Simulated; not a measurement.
Seven cases of atomisation energy of first-row species (electronic energies, kcal/mol); geometries: B3LYP-D3(BJ)/def2-TZVP. The cases were drawn at random from those of this class that have a high level and all functionals, leaving out states under which another spin lies or may lie. Left out are anions, K, Ca, elements past Kr, ionisation of Li, Na and Mg, pi-pi* triplets of linear molecules and other triplets made from a closed-shell parent. Runs that doubt their state, and full CI more than 15 mEh from coupled cluster, are set aside; a case stays where another high level and all functionals remain. AFQMC serves as high level only in triple zeta or larger, with a steady walk, a bar under 0.8 kcal/mol and agreement with other high levels or trials where they ran; where none ran, an unstable determinant or (outside 3d species) a high T1 diagnostic also bars it, so strongly correlated cases are thinned. No case was kept or dropped by the size of a functional's miss. High levels with a bar over 0.5 kcal/mol are left out too, and the seventh case lies inside the range of the six. Affinities count positive where energy is released, gaps as the second state minus the first. PBE is by the program in def2-TZVPD. High levels: P = CCSD(T)/CBS(cc-pVQZ,cc-pV5Z) + [CCSDT(Q) - CCSD(T)]/cc-pVTZ + core + X2C; Q = CCSD(T)/CBS(cc-pVTZ,cc-pVQZ) + [CCSDT(Q) - CCSD(T)]/cc-pVDZ + core + X2C. Radicals and triplets start from unrestricted determinants; spin-orbit coupling is neglected. CBS(X,Y): correlation extrapolated as X^-3, Hartree-Fock from the larger set (Q,5: extrapolated as (X+1)exp(-9√X)). A bracket is a step between two methods taken in the basis named. The functionals are non-relativistic, so their misses hold any scalar relativity. 'core' is core correlation in cc-pwCVTZ, 'X2C' scalar relativity in cc-pVTZ-DK, both at CCSD(T). Where a partner has so few electrons that a lower coupled-cluster level is exact, that level stands in.

```tsv
case	PBE	level	high level
CH3BO (SMILES B.[C-]#[O+])	587.3	P	566.8
CH4BO (SMILES [BH]OC, doublet)	621.1	Q	607.9
C3H4O (SMILES C1=COC1)	826.5	Q	800.2
BN2H4 (SMILES [NH]BN, doublet)	604.3	Q	585.5
CH5BN (SMILES B[N]C, doublet)	694.1	Q	674.2
CH5BN (SMILES BN[CH2], doublet)	704.9	Q	688.3
CH4BF (SMILES CBF)	660.1	Q	withheld
```

**Question.** Fit a straight line from PBE to the high level over the first six rows by least squares, predict the seventh, and compare with the calculation.

**Answer.** Means: PBE 673.03, high level 653.82. Sxx = 39782.9, Sxy = 38533.7, slope 0.9686, intercept +1.92 kcal/mol; residual standard deviation 3.8 kcal/mol. Seventh row: 0.9686·(660.1) +1.92 = 641.3 kcal/mol. The calculation gave 653.5 kcal/mol: the line differs from it by -12.2, PBE itself by +6.6.
